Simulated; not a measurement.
Ga(H)2(Me)(OH2) (CH7GaO), SMILES O.[GaH2][CH3] (of its parts, which are bonded in the computed structure), neutral, multiplicity 1.

Geometry: ωB97X-D3(BJ)/def2-SVP. The structure was generated by enumeration; whether it is a known compound was not checked.

Two levels are set side by side: PBE/def2-SVPD and CAM-B3LYP/def2-SVPD. Energy differences of separate SCF runs at the same geometry; the states with an electron removed or added have multiplicity 2 and 2. Differences are taken from unrounded values.

```tsv
quantity	CAM-B3LYP	PBE	PBE minus CAM-B3LYP
vertical ionisation energy (eV)	9.67	9.31	-0.36
vertical singlet–triplet gap (eV)	5.93	5.23	-0.70
```
